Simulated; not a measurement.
Values are calculated unless marked as measured or tabulated.
All-electron atom: Np in [Rn] 5f4 6d1 7s2. Code: a radial shooting solver on a logarithmic mesh with Libxc functionals. Model: Dirac Kohn-Sham, PBE, spin-unpolarised, spherical densities, point nucleus; open shells fill j = l - 1/2 first.

X-ray form factor f0, the Fourier transform of the density (f0(0) = 93):

| sin(theta)/lambda (1/angstrom) | f0 (electrons) |
|---|---|
| 0.05 | 91.253 |
| 0.1 | 87.231 |
| 0.15 | 82.615 |
| 0.2 | 78.028 |
| 0.25 | 73.606 |
| 0.3 | 69.439 |
| 0.4 | 62.097 |
| 0.5 | 55.994 |
| 0.6 | 50.810 |
| 0.8 | 42.390 |
| 1 | 35.953 |
| 1.25 | 29.745 |
| 1.5 | 24.815 |
| 2 | 18.034 |

The calculation behind this needed 0.23 s of wall time on one thread (processor not recorded).
